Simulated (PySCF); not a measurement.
Relativistic terms along the 12-electron series

Hartree-Fock calculated with PySCF 2.14 for the closed shells 1s1/2, 2s1/2, 2p1/2, 2p3/2, 3s1/2, each ion in its own even-tempered s, p basis with a Gaussian nucleus. DC is four-component Dirac-Coulomb; Gaunt and Breit enter at first order (for levels, after relaxing the spinors in their mean field); X2C-1e keeps the bare 1/r₁₂; QED is absent.

```csv
ion,E(DC) (hartree),DC − non-relativistic (hartree),X2C-1e − DC (hartree),Gaunt (hartree),Breit (hartree)
P³⁺,-339.406,-0.8473,0.02743,0.07475,0.06956
Mn¹³⁺,-1084.528,-7.635,0.1444,0.4265,0.3916
Br²³⁺,-2269.558,-31.91,0.4205,1.290,1.179
Pd³⁴⁺,-4103.923,-101.8,0.9960,3.131,2.855
La⁴⁵⁺,-6531.938,-254.5,1.969,6.269,5.714
Er⁵⁶⁺,-9610.535,-547.0,3.495,11.15,10.17
Pt⁶⁶⁺,-13043.891,-1004,5.560,17.56,16.03
Th⁷⁸⁺,-18098.908,-1931,9.314,28.55,26.11
Rf⁹²⁺,-25625.003,-3873,16.72,47.81,43.89
```

**Question.** With what power of Z does each term grow between Z = 25 and Z = 104?

**Answer.** DC − non-relativistic: 4.37; X2C-1e − DC: 3.33; Gaunt: 3.31; Breit: 3.31. One-electron relativistic terms scale as Z⁴α² at low Z and faster as Zα grows; two-electron ones (picture change, Gaunt, Breit) as Z³α².

Timing: 9 timed runs behind this took 69 s to 2.3 min of wall time each (median 1.8 min), on one thread of various AMD EPYC, Arm Neoverse and Intel Xeon processors. The hosts were shared with other jobs.
